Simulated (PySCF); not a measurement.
## ²⁹Si chemical shifts

Rapidly exchanging positions averaged, single conformer, in vacuum, non-relativistic. Geometry from GFN2-xTB; shieldings: GIAO PBE0/pcSseg-1; PySCF.

Shieldings were converted by a linear fit to measured shifts: ²⁹Si: δ = 279.94 − 0.822σ (rms 8.9 ppm, 72 shifts, 25.8 ppm with the 6 outliers that the fit left out vs TMS, solution or neat liquid). A few per cent of atoms miss by over 2 rms, more outside the fitted compound classes.

Give the ²⁹Si shifts of `COC1=C[C@@H](CN)[SiH2]C1`, `N#C[C@@H]1[C@H](Cl)C[C@@H]1[SiH2][SiH3]`, `CC(C)(F)[SiH2]CCl`, `ClC[SiH2]C1(Cl)CC1`, `C=C[C@@]([SiH3])(C#N)[C@@H]([SiH3])Cl`, `C#CC(=C)C[SiH2][SiH2][SiH2]Cl`, `CCN([SiH3])[SiH2]F`.

Results:


| compound | environment | δ (ppm) |
| --- | --- | --- |
| COC1=C[C@@H](CN)[SiH2]C1 | silicon bonded to 2 C, 2 H, in a 5-membered ring | -34.6 |
| [N:1]#[C:2][C@@H:3]1[C@H:4]([Cl:5])[CH2:6][C@@H:7]1[SiH2:8][SiH3:9] | Si8: silicon bonded to C, Si, 2 H | -61.1 |
| [N:1]#[C:2][C@@H:3]1[C@H:4]([Cl:5])[CH2:6][C@@H:7]1[SiH2:8][SiH3:9] | Si9: silicon bonded to Si, 3 H | -104.9 |
| CC(C)(F)[SiH2]CCl | silicon bonded to 2 C, 2 H | -32.3 |
| ClC[SiH2]C1(Cl)CC1 | silicon bonded to 2 C, 2 H | -27.3 |
| [CH2:1]=[CH:2][C@@:3]([SiH3:4])([C:5]#[N:6])[C@@H:7]([SiH3:8])[Cl:9] | Si4: silicon bonded to C, 3 H | -44.0 |
| [CH2:1]=[CH:2][C@@:3]([SiH3:4])([C:5]#[N:6])[C@@H:7]([SiH3:8])[Cl:9] | Si8: silicon bonded to C, 3 H | -62.2 |
| [CH:1]#[C:2][C:3](=[CH2:4])[CH2:5][SiH2:6][SiH2:7][SiH2:8][Cl:9] | Si8: silicon bonded to Cl, Si, 2 H | -27.7 |
| [CH:1]#[C:2][C:3](=[CH2:4])[CH2:5][SiH2:6][SiH2:7][SiH2:8][Cl:9] | Si6: silicon bonded to C, Si, 2 H | -62.7 |
| [CH:1]#[C:2][C:3](=[CH2:4])[CH2:5][SiH2:6][SiH2:7][SiH2:8][Cl:9] | Si7: silicon bonded to 2 Si, 2 H | -107.7 |
| [CH3:1][CH2:2][N:3]([SiH3:4])[SiH2:5][F:6] | Si5: silicon bonded to F, N, 2 H | -16.6 |
| [CH3:1][CH2:2][N:3]([SiH3:4])[SiH2:5][F:6] | Si4: silicon bonded to N, 3 H | -48.5 |

Cost: 7 timed runs behind this (PBE0/pcSseg-1 NMR shielding; inputs of 15 to 22 atoms) took 26 s to 1.9 min of wall time each (median 69 s), on one thread of various Arm Neoverse processors. The hosts were shared with other jobs.
